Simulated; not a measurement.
Values are calculated unless marked as measured or tabulated.
Excited configurations of Fr II: one electron is placed in a higher orbital outside [Hg] 6p5. The ground configuration is [Rn]. Code: a radial shooting solver on a logarithmic mesh with Libxc functionals. Model: Dirac Kohn-Sham, LDA (Slater exchange, Perdew-Wang correlation), spin-unpolarised, spherical densities, point nucleus; open shells fill j = l - 1/2 first. Excitation = E - E(ground); binding = E(ion) - E, where the ion is the core of charge +2; n* = 2/sqrt(2 binding) in atomic units, and the quantum defect is n - n*.

outer orbital  excitation (eV)  binding (eV)     n*  quantum defect  eigenvalue (eV)  <r> (bohr)
5f5/2                   16.559         4.316  3.551           1.449           -2.443       5.720
6d3/2                   12.438         8.437  2.540           3.460           -5.595       3.774
6f5/2                   17.736         3.139  4.164           1.836           -2.269       10.30
7s1/2                   10.927         9.948  2.339           4.661           -7.654       4.407
7p1/2                   13.435         7.440  2.705           4.295           -5.639       5.345
7d3/2                   16.642         4.233  3.586           3.414           -3.216       8.676
7f5/2                   18.736         2.139  5.044           1.956           -1.647       16.87

The Delta-SCF ionisation energy is 20.875 eV (NIST Atomic Spectra Database: 22 eV, semi-empirical). Self-interaction in the functional shifts the binding energies and quantum defects, so they are the method's values and not measured ones. Spin polarisation and multiplet splitting are left out, so open shells lie too high by an amount that depends on their filling.

Beside tabulated values, note that spin-unpolarised runs miss the spin-polarisation part of the exchange energy of open shells.

Run times: 9 timed runs behind this took 0.16 to 0.21 s of wall time each (median 0.18 s), on one thread (processor not recorded).
